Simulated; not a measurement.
Nudged elastic band run: C$_{4}$H$_{10}$OSi

input.yaml

```yaml
crystal:
  periodic: [false, false, false]
  atoms:
    - { symbol: C, position_ang: [-1.291749, -0.924834, -1.005343] }
    - { symbol: C, position_ang: [-0.001296, -0.631518, -0.251246] }
    - { symbol: C, position_ang: [0.50827, -1.527108, 0.617214] }
    - { symbol: O, position_ang: [1.693772, -1.248113, 1.33505] }
    - { symbol: C, position_ang: [0.68421, 0.706977, -0.497812] }
    - { symbol: Si, position_ang: [-0.099864, 2.127879, 0.460506] }
    - { symbol: H, position_ang: [-1.687393, -1.911877, -0.738506] }
    - { symbol: H, position_ang: [-1.122812, -0.901542, -2.092342] }
    - { symbol: H, position_ang: [-2.062333, -0.172027, -0.780944] }
    - { symbol: H, position_ang: [0.017244, -2.493697, 0.802476] }
    - { symbol: H, position_ang: [1.862499, -2.117546, 1.835593] }
    - { symbol: H, position_ang: [1.738033, 0.618983, -0.2047] }
    - { symbol: H, position_ang: [0.657384, 0.937599, -1.571563] }
    - { symbol: H, position_ang: [-1.484883, 2.280391, 0.088533] }
    - { symbol: H, position_ang: [-0.025236, 1.872839, 1.877454] }
    - { symbol: H, position_ang: [0.591455, 3.360894, 0.17003] }
basis:
  gaussian: { orbitals: STO-3G }
hamiltonian:
  xc: r2scanh
  dispersion: d4
neb:
  order_check: false
  images: 7
  f_tol: 0.05
  max_iterations: 40
  final_atoms:
    - { symbol: C, position_ang: [-1.23163918, -0.94148295, -0.68059531] }
    - { symbol: C, position_ang: [-0.11513253, -0.72150788, 0.3834559] }
    - { symbol: C, position_ang: [0.70304538, -2.08039948, 0.44228654] }
    - { symbol: O, position_ang: [1.97268731, -1.70798489, 0.09472904] }
    - { symbol: C, position_ang: [0.69317183, 0.58483207, 0.13148699] }
    - { symbol: Si, position_ang: [-0.32583877, 2.16155837, 0.22671429] }
    - { symbol: H, position_ang: [-1.73775176, -1.89838281, -0.50500708] }
    - { symbol: H, position_ang: [-0.80332299, -0.9549595, -1.69073258] }
    - { symbol: H, position_ang: [-1.97706454, -0.13818365, -0.6347417] }
    - { symbol: H, position_ang: [-0.61719075, -0.65765369, 1.36720226] }
    - { symbol: H, position_ang: [2.51369221, -2.57603929, 0.11820127] }
    - { symbol: H, position_ang: [1.50238652, 0.63704863, 0.87118507] }
    - { symbol: H, position_ang: [1.17845447, 0.51609723, -0.85019735] }
    - { symbol: H, position_ang: [-1.16798209, 2.30896797, -0.9343144] }
    - { symbol: H, position_ang: [-1.15961605, 2.13921601, 1.40344085] }
    - { symbol: H, position_ang: [0.54940193, 3.30617387, 0.3012862] }
  initial_path:
    images:
      - { positions_ang: [[-1.291749, -0.924834, -1.005343], [-0.001296, -0.631518, -0.251246], [0.50827, -1.527108, 0.617214], [1.693772, -1.248113, 1.33505], [0.68421, 0.706977, -0.497812], [-0.099864, 2.127879, 0.460506], [-1.687393, -1.911877, -0.738506], [-1.122812, -0.901542, -2.092342], [-2.062333, -0.172027, -0.780944], [0.017244, -2.493697, 0.802476], [1.862499, -2.117546, 1.835593], [1.738033, 0.618983, -0.2047], [0.657384, 0.937599, -1.571563], [-1.484883, 2.280391, 0.088533], [-0.025236, 1.872839, 1.877454], [0.591455, 3.360894, 0.17003]] }
      - { positions_ang: [[-1.25641647, -0.96714777, -1.00512808], [0.01129531, -0.65603504, -0.25034787], [0.52727469, -1.55399806, 0.60006696], [1.72848039, -1.28065995, 1.3182462], [0.6779367, 0.68991728, -0.49752778], [-0.09706043, 2.11290507, 0.47141681], [-1.6446173, -1.95171811, -0.75987873], [-1.08831137, -0.90986978, -2.09359659], [-2.04918131, -0.21859544, -0.75843831], [-0.16828509, -2.19008787, 0.78689694], [1.88788757, -2.13575567, 1.82864718], [1.74154538, 0.62221435, -0.21560348], [0.62700301, 0.93027795, -1.56914644], [-1.50297779, 2.26368571, 0.1150794], [-0.00909948, 1.86022878, 1.90175019], [0.5918272, 3.36193855, 0.17196361]] }
      - { positions_ang: [[-1.22108395, -1.00946154, -1.00491317], [0.02388661, -0.68055208, -0.24944973], [0.54627938, -1.58088812, 0.58291993], [1.76318878, -1.31320691, 1.30144239], [0.67166339, 0.67285756, -0.49724356], [-0.09425686, 2.09793113, 0.48232762], [-1.6018416, -1.99155921, -0.78125146], [-1.05381075, -0.91819755, -2.09485118], [-2.03602963, -0.26516389, -0.73593263], [-0.35381417, -1.88647874, 0.77131788], [1.91327614, -2.15396534, 1.82170136], [1.74505776, 0.6254457, -0.22650696], [0.59662202, 0.92295691, -1.56672988], [-1.52107258, 2.24698042, 0.14162579], [0.00703704, 1.84761856, 1.92604638], [0.59219941, 3.3629831, 0.17389722]] }
      - { positions_ang: [[-1.18575142, -1.05177531, -1.00469825], [0.03647792, -0.70506912, -0.2485516], [0.56528408, -1.60777818, 0.56577289], [1.79789717, -1.34575386, 1.28463859], [0.66539009, 0.65579784, -0.49695935], [-0.0914533, 2.0829572, 0.49323843], [-1.5590659, -2.03140032, -0.8026242], [-1.01931012, -0.92652533, -2.09610576], [-2.02287794, -0.31173233, -0.71342694], [-0.53934326, -1.58286961, 0.75573881], [1.93866471, -2.17217502, 1.81475555], [1.74857014, 0.62867705, -0.23741044], [0.56624103, 0.91563586, -1.56431332], [-1.53916737, 2.23027513, 0.16817219], [0.02317356, 1.83500835, 1.95034257], [0.59257161, 3.36402764, 0.17583083]] }
      - { positions_ang: [[-1.1504189, -1.09408908, -1.00448333], [0.04906923, -0.72958616, -0.24765347], [0.58428877, -1.63466824, 0.54862585], [1.83260556, -1.37830082, 1.26783478], [0.65911678, 0.63873812, -0.49667513], [-0.08864973, 2.06798327, 0.50414924], [-1.51629019, -2.07124142, -0.82399693], [-0.9848095, -0.93485311, -2.09736035], [-2.00972626, -0.35830078, -0.69092126], [-0.72487234, -1.27926048, 0.74015975], [1.96405327, -2.19038469, 1.80780973], [1.75208252, 0.6319084, -0.24831392], [0.53586005, 0.90831481, -1.56189675], [-1.55726216, 2.21356984, 0.19471859], [0.03931008, 1.82239813, 1.97463876], [0.59294381, 3.36507219, 0.17776444]] }
      - { positions_ang: [[-1.17072397, -1.05593755, -0.92351133], [0.00801879, -0.72756659, -0.08987613], [0.61397792, -1.74610105, 0.52204102], [1.867626, -1.46072183, 0.97455835], [0.66763055, 0.62526161, -0.3396346], [-0.14794699, 2.09137704, 0.4347905], [-1.57165559, -2.02802677, -0.74424947], [-0.93943787, -0.93987971, -1.99570341], [-2.00156083, -0.3032715, -0.67687637], [-0.69795194, -1.12385878, 0.89692038], [2.10146301, -2.28679834, 1.38540761], [1.68965852, 0.63319346, 0.03156083], [0.69650865, 0.81026042, -1.3839719], [-1.45994214, 2.23741937, -0.08753966], [-0.26042145, 1.9016026, 1.83183929], [0.58205834, 3.35034761, 0.20864488]] }
      - { positions_ang: [[-1.19102904, -1.01778601, -0.84253932], [-0.03303165, -0.72554702, 0.06790121], [0.64366708, -1.85753386, 0.4954562], [1.90264644, -1.54314285, 0.68128191], [0.67614431, 0.61178509, -0.18259407], [-0.20724425, 2.11477082, 0.36543177], [-1.62702098, -1.98481212, -0.664502], [-0.89406625, -0.94490631, -1.89404647], [-1.9933954, -0.24824222, -0.66283148], [-0.67103155, -0.96845709, 1.05368101], [2.23887274, -2.38321199, 0.9630055], [1.62723452, 0.63447852, 0.31143558], [0.85715726, 0.71220602, -1.20604705], [-1.36262212, 2.2612689, -0.36979791], [-0.56015298, 1.98080707, 1.68903981], [0.57117287, 3.33562303, 0.23952532]] }
      - { positions_ang: [[-1.21133411, -0.97963448, -0.76156731], [-0.07408209, -0.72352745, 0.22567856], [0.67335623, -1.96896667, 0.46887137], [1.93766687, -1.62556387, 0.38800548], [0.68465807, 0.59830858, -0.02555354], [-0.26654151, 2.13816459, 0.29607303], [-1.68238637, -1.94159746, -0.58475454], [-0.84869462, -0.9499329, -1.79238952], [-1.98522997, -0.19321293, -0.64878659], [-0.64411115, -0.81305539, 1.21044163], [2.37628247, -2.47962564, 0.54060338], [1.56481052, 0.63576357, 0.59131032], [1.01780587, 0.61415163, -1.0281222], [-1.2653021, 2.28511844, -0.65205616], [-0.85988452, 2.06001154, 1.54624033], [0.5602874, 3.32089845, 0.27040576]] }
      - { positions_ang: [[-1.23163918, -0.94148295, -0.68059531], [-0.11513253, -0.72150788, 0.3834559], [0.70304538, -2.08039948, 0.44228654], [1.97268731, -1.70798489, 0.09472904], [0.69317183, 0.58483207, 0.13148699], [-0.32583877, 2.16155837, 0.22671429], [-1.73775176, -1.89838281, -0.50500708], [-0.80332299, -0.9549595, -1.69073258], [-1.97706454, -0.13818365, -0.6347417], [-0.61719075, -0.65765369, 1.36720226], [2.51369221, -2.57603929, 0.11820127], [1.50238652, 0.63704863, 0.87118507], [1.17845447, 0.51609723, -0.85019735], [-1.16798209, 2.30896797, -0.9343144], [-1.15961605, 2.13921601, 1.40344085], [0.54940193, 3.30617387, 0.3012862]] }
```

Launched with:

```bash
$ dft run input.yaml --threads 1 --pin off --max-ram 2048MiB --backend cpu --events-out ev --progress --plain --runs-dir out
```

Output, in part (warnings, iteration lines, the closing report on the highest movable image, with atoms numbered from 0):

```
NEB end point (image 0): max|allowed force component| = 1.541e-2 eV/Å (the criterion of neb.relax_end_points is 1.000e-2)
NEB end point (image 8): max|allowed force component| = 3.644e-3 eV/Å (the criterion of neb.relax_end_points is 1.000e-2)
NEB iter   1: max|band force component| = 7.114e0 eV/Å  barrier→ = 5.1682 eV  barrier← = 3.2640 eV  Δτ_max = 0.2000 Å  (202 SCF iters)
NEB iter   2: max|band force component| = 3.759e0 eV/Å  barrier→ = 3.8193 eV  barrier← = 1.9151 eV  Δτ_max = 0.1969 Å  (187 SCF iters)
NEB iter   3: max|band force component| = 1.931e0 eV/Å  barrier→ = 3.6642 eV  barrier← = 1.7600 eV  Δτ_max = 0.2000 Å  (194 SCF iters)
NEB iter   4: max|band force component| = 1.449e0 eV/Å  barrier→ = 3.4577 eV  barrier← = 1.5534 eV  Δτ_max = 0.1920 Å  (189 SCF iters)
NEB iter   5: max|band force component| = 1.908e0 eV/Å  barrier→ = 2.9530 eV  barrier← = 1.0488 eV  Δτ_max = 0.0971 Å  (181 SCF iters)
NEB iter   6: max|band force component| = 1.012e0 eV/Å  barrier→ = 2.7924 eV  barrier← = 0.8882 eV  Δτ_max = 0.0953 Å  (183 SCF iters)
NEB iter   7: max|band force component| = 1.954e0 eV/Å  barrier→ = 2.6932 eV  barrier← = 0.7890 eV  CI = image 4  Δτ_max = 0.0968 Å  (179 SCF iters)
NEB iter   8: max|band force component| = 2.207e0 eV/Å  barrier→ = 2.9686 eV  barrier← = 1.0644 eV  CI = image 4  Δτ_max = 0.1932 Å  (186 SCF iters)
NEB iter   9: max|band force component| = 1.569e0 eV/Å  barrier→ = 3.5227 eV  barrier← = 1.6185 eV  CI = image 4  Δτ_max = 0.2000 Å  (185 SCF iters)
NEB iter  10: max|band force component| = 2.808e0 eV/Å  barrier→ = 3.4819 eV  barrier← = 1.5777 eV  CI = image 4  Δτ_max = 0.0994 Å  (186 SCF iters)
NEB iter  11: max|band force component| = 7.645e-1 eV/Å  barrier→ = 3.5102 eV  barrier← = 1.6060 eV  CI = image 4  Δτ_max = 0.0747 Å  (185 SCF iters)
NEB iter  12: max|band force component| = 4.158e-1 eV/Å  barrier→ = 3.5149 eV  barrier← = 1.6107 eV  CI = image 4  Δτ_max = 0.0255 Å  (173 SCF iters)
NEB iter  13: max|band force component| = 1.070e-1 eV/Å  barrier→ = 3.5056 eV  barrier← = 1.6014 eV  CI = image 4  Δτ_max = 0.0144 Å  (174 SCF iters)
NEB iter  14: max|band force component| = 5.283e-2 eV/Å  barrier→ = 3.5044 eV  barrier← = 1.6002 eV  CI = image 4  Δτ_max = 0.0165 Å  (157 SCF iters)
NEB iter  15: max|band force component| = 9.162e-2 eV/Å  barrier→ = 3.5040 eV  barrier← = 1.5998 eV  CI = image 4  Δτ_max = 0.0082 Å  (150 SCF iters)
NEB iter  16: max|band force component| = 1.527e-2 eV/Å  barrier→ = 3.5039 eV  barrier← = 1.5997 eV  CI = image 4  Δτ_max = 0.0000 Å  (308 SCF iters)
Total energy: -14057.04509111 eV, -516.5868788910 hartree
Atom 0 at    -1.265359    -0.969508    -0.973014 Å, force    -0.005917    -0.005152     0.002576 eV/Å
Atom 1 at     0.012995    -0.708404    -0.163672 Å, force    -0.001251     0.009701    -0.004806 eV/Å
Atom 2 at     0.626983    -1.865635     0.487788 Å, force    -0.004537    -0.015960     0.011907 eV/Å
Atom 3 at     1.859837    -1.449539     1.032619 Å, force    -0.005471     0.003673    -0.000526 eV/Å
Atom 4 at     0.694149     0.652172    -0.374150 Å, force    -0.003280    -0.003039     0.006097 eV/Å
Atom 5 at    -0.194450     2.096729     0.439625 Å, force     0.003293    -0.002894     0.000667 eV/Å
Atom 6 at    -1.685757    -1.945756    -0.704064 Å, force     0.002488     0.001489    -0.001336 eV/Å
Atom 7 at    -1.021328    -0.978920    -2.044495 Å, force     0.003787    -0.001410    -0.005001 eV/Å
Atom 8 at    -2.020237    -0.188724    -0.809318 Å, force    -0.001821     0.003821     0.001122 eV/Å
Atom 9 at    -0.387038    -1.232506     1.055075 Å, force     0.013274     0.004427    -0.006498 eV/Å
Atom 10 at     2.145005    -2.264186     1.572369 Å, force     0.002520     0.000422     0.001908 eV/Å
Atom 11 at     1.714780     0.573167     0.020952 Å, force     0.003836     0.000605    -0.001268 eV/Å
Atom 12 at     0.770099     0.835153    -1.454685 Å, force    -0.005554     0.003989    -0.005761 eV/Å
Atom 13 at    -1.520785     2.243752    -0.106393 Å, force    -0.001869     0.001335    -0.001759 eV/Å
Atom 14 at    -0.296107     1.866446     1.859310 Å, force    -0.001959    -0.001810     0.000651 eV/Å
Atom 15 at     0.544513     3.313059     0.206451 Å, force     0.002464     0.000802     0.002026 eV/Å
Dipole moment:    -0.060457     0.195656     0.053343 e Å
```

The forces met the threshold. Neighbouring images differ by up to 1.5 eV, so the band resolves the path poorly. A vibrational analysis at the climbing image gives one clearly imaginary mode, 1646i cm⁻¹: a first-order saddle point. The orbitals stay closed-shell, which can raise the energy where a bond breaks towards radicals; this wasn't checked here. Limits of this set-up: minimal basis.

Final band (atoms are numbered from 1 in the order of the input):

```tsv
image	path coordinate (Å)	energy (kJ/mol)	C3–H10 (Å)	C2–H10 (Å)
0	0.00	0.0	1.10	2.14
1	0.51	4.9	1.10	2.13
2	1.01	51.0	1.09	2.05
3	1.52	192.5	1.11	1.78
4	2.03	338.1	1.32	1.39
5	2.90	194.6	2.08	1.11
6	3.76	187.3	2.12	1.11
7	4.63	184.7	2.14	1.11
8	5.50	183.7	2.15	1.11
```

Time of the run: 7.6 min on 1 thread of Intel(R) Xeon(R) Platinum 8488C (Sapphire Rapids), on a shared host, peak memory 0.17 GiB.
